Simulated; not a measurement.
`C[O][GeH]([Cl])[O]C` + `N[SiH](O)S` → `C[O][GeH]([NH2])[Cl]` + `CO[SiH](O)S`  (redistribution)

Isolated molecules relaxed with PBE0-D4/def2-TZVP; ΔE leaves out vibrations. CCSD(T)/CBS adds triple-zeta CCSD(T) − MP2 to the extrapolated MP2 energy (def2 sets, frozen cores). Functionals use def2-TZVPP. For Ge outer-core shells are correlated without core-valence functions, which leaves a few kJ/mol of doubt a bond. Scalar relativity is left out up to krypton. One conformer a species, not always the lowest.

```
               species  PBE0-D4 energy (Eh)
 `C[O][GeH]([Cl])[O]C`          -2767.59369
          `N[SiH](O)S`           -820.47013
`C[O][GeH]([NH2])[Cl]`          -2708.45827
         `CO[SiH](O)S`           -879.61148
```

**Question.** Work out ΔE.

**Answer.** ΔE = (-2708.45827) + (-879.61148) − (-2767.59369) − (-820.47013) = -0.00593 Eh = -3.7 kcal/mol. CCSD(T)/CBS gives -3.9 kcal/mol.

Largest T1 diagnostic among the species: 0.011.

Wall time of a run on species here: PBE0-D4/def2-TZVP vibrational analysis, 2.4 min. It ran on 2 threads of Arm Neoverse V1. Shared host; development build.
